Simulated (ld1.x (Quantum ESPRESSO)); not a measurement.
# Am (Z = 95): variants of one PAW potential

Base potential:

* Element: Am
* Generator: ld1.x (Quantum ESPRESSO) 7.5
* Type: PAW
* Functional: LDA (PZ)
* Relativity: scalar-relativistic
* Frozen core: [Rn]
* Valence charge: 9
* Reference configuration: 5f7 6d0 7s1 7p0 (charge +1)
* Partial waves: 7s (bound): rcut 3.25, rcutus 3.55 bohr; 7s channel at -0.25 Ry: rcut 3.25, rcutus 3.55 bohr; 7p (bound, empty): rcut 3.30, rcutus 4.40 bohr; 7p channel at 0.55 Ry: rcut 3.30, rcutus 4.40 bohr; 6d (bound, empty): rcut 3.20, rcutus 4.25 bohr; 6d channel at 4.15 Ry: rcut 3.20, rcutus 4.25 bohr; 5f (bound): rcut 1.65, rcutus 1.85 bohr; 5f channel at -0.35 Ry: rcut 1.65, rcutus 1.85 bohr
* Local potential: all-electron potential smoothed inside 2.35 bohr (lloc = -1)
* Core correction: Bessel-smoothed model core, default radius (core density twice the valence density)
* Augmentation charge: BESSEL, radius 1.40 bohr

All-electron outer shells of the reference configuration (LDA (PZ), scalar-relativistic, ld1.x):

```csv
shell,level (eV),outermost node (bohr),outermost maximum (bohr)
6s,-57.48,0.73,1.26
6p,-29.43,0.83,1.52
7s,-9.34,1.65,3.23
5f,-9.03,0.41,0.96
6d,-7.00,1.01,2.33
7p,-5.22,2.11,4.41
```

Cutoffs, loose and tight: the cutoffs (Ry, on a coarse ladder) from which the occupation-weighted sum of valence levels, in a spherical-Bessel basis at the reference potential, stays within 10 and 1 mRy of its value at 400 Ry. They do not see the model core or the augmentation charge, which bear on the density cutoff. Test errors are all-electron minus pseudo excitation energies from the reference, over the configurations 5f7 6d0 7s2 7p0; 5f7 6d0 7s0 7p0; 5f6 6d0 7s0 7p0; 5f7 6d0 7s0 7p2; 5f6 6d1 7s2 7p0; 5f6 6d1 7s1 7p0; 5f7 6d0.5 7s1.5 7p0 (two spin-polarised tests are not counted in the largest error). A dash means not determined; rows that change the core or the reference have their own tests. The largest error is taken over the tests solved by every variant that gives reliable tests at all: 5f6 6d0 7s0 7p0; 5f7 6d0 7s0 7p0; 5f7 6d0 7s0 7p2.

A true bound ghost makes a file unfit for plane-wave use even where its test errors are small: the radial tests pick states by their node count and pass the ghost by. Where a test does run into it, the solver fails or the error is huge.

Cutoffs are not given where the Bessel-basis levels miss the radial ones by over 6 mRy, ghosts where they miss by over 20 mRy; a channel whose overlap is not positive is not tested.

```tsv
change	outcome	cutoff, loose	cutoff, tight	bound ghosts	largest test error (meV)
base	generated	40 Ry	70 Ry	s, p	-944
functional PBE	generated	40 Ry	70 Ry	s, p	-926
augmentation PSQ, inside the norm-conserving radii	generated	40 Ry	70 Ry	s, p	-913
fully relativistic	generated	–	–	not determined	-958
waves 6d (bound): rcut 3.20, rcutus 5.42 bohr; 6d channel at 4.15 Ry: rcut 3.20, rcutus 5.42 bohr	generated	40 Ry	70 Ry	s, p	-944
local potential all-electron potential smoothed inside 2.15 bohr (lloc = -1)	generated	40 Ry	70 Ry	s, p	test run stopped at test 1 of 9 (negative rho)
local potential all-electron potential smoothed inside 4.76 bohr (lloc = -1)	generated	40 Ry	70 Ry	none	test run stopped at test 1 of 9 (negative rho)
```

Timing: 7 timed runs behind this took 4.1 to 9 s of wall time each (median 6.7 s), on one thread (processor not recorded).
